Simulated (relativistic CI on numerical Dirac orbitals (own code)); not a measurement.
# Bk⁶⁷⁺: sensitivity of the levels to the model

Base calculation: Dirac-Coulomb-Breit CI, separate exchange-only KLI orbitals for each configuration, model QED (radiative potential, 1s self-energy scaled to tabulated hydrogen-like ionisation energies), unscaled Slater integrals.

Configurations in the expansion (outside the closed core [Ar]): 3d10 4s2, 3d10 4s 4p, 3d10 4p2, 3d10 4s 4d, 3d10 4s 4f, 3d10 4d2, 3d10 4p 4d, 3d10 4f2, 3d10 4p 4f, 3d10 4d 4f, 3d10 4s 5s, 3d10 4s 5p, 3d10 4s 5d, 3d10 4s 5f, 3d10 4s 5g, 3d10 4s 6s, 3d10 4s 6p, 3d10 4s 6d, 3d10 4s 6f, 3d9 4s2 4p, 3d10 4s 7s, 3d9 4s2 4d, 3d9 4s2 4f, 3d9 4s2 5s, 3d9 4s2 5p, 3d9 4s2 5d. Double excitations out of closed p, d and f shells are left out; levels of such configurations are missing from the list, as are those of other unlisted configurations, and high levels can miss mixing partners. These lack a partner that the ground configuration has and come out too high: 3d9 4s2 4p, 3d9 4s2 4d, 3d9 4s2 4f, 3d9 4s2 5s, 3d9 4s2 5p.

Variants: (1) only the first 3 configurations. Shifts of the energy above 3d10 4s2 1S_0, in eV, for the lowest level and the first level of each name with at least 55 % of one term (blank where a level changes its place among those of its configuration and J or its character, or is not in the variant):

```
           Level     Base   Δ(1)
   3d10 4s2 1S_0     0.00   0.00
3d10 4s 4p 3P°_0   144.62  -0.24
3d10 4s 4p 3P°_1   156.63  +0.44
   3d10 4p2 3P_0   328.68  +0.24
3d10 4s 4p 3P°_2   572.44  -0.21
3d10 4s 4p 1P°_1   597.28  +1.52
   3d10 4p2 3P_1   745.94  -0.19
   3d10 4p2 1D_2   747.76  +4.65
 3d10 4s 4d 3D_1   815.21       
 3d10 4s 4d 3D_2   823.02       
 3d10 4s 4d 3D_3   900.30       
 3d10 4s 4d 1D_2   912.92       
3d10 4p 4d 3F°_2   967.14       
3d10 4s 4f 3F°_2  1149.27
```

At this charge energies of transitions that change n are usually good to better than 1 %, and those within a shell (Δn = 0) to a few per cent.

Ionisation energy from the two ground configurations alone: base 5270.64 eV. The NIST ASD value (theoretical) is 5270 eV.

LS names give the leading component of a level, which can be under half, so a name can repeat, a term be missing and a line seem to break the LS rules.

Cost: of two timed runs behind this, the shorter took 0.08 s of wall time and the longer 1.7 s, on one thread of Arm Neoverse V2. The hosts were shared with other jobs, which can slow a run.
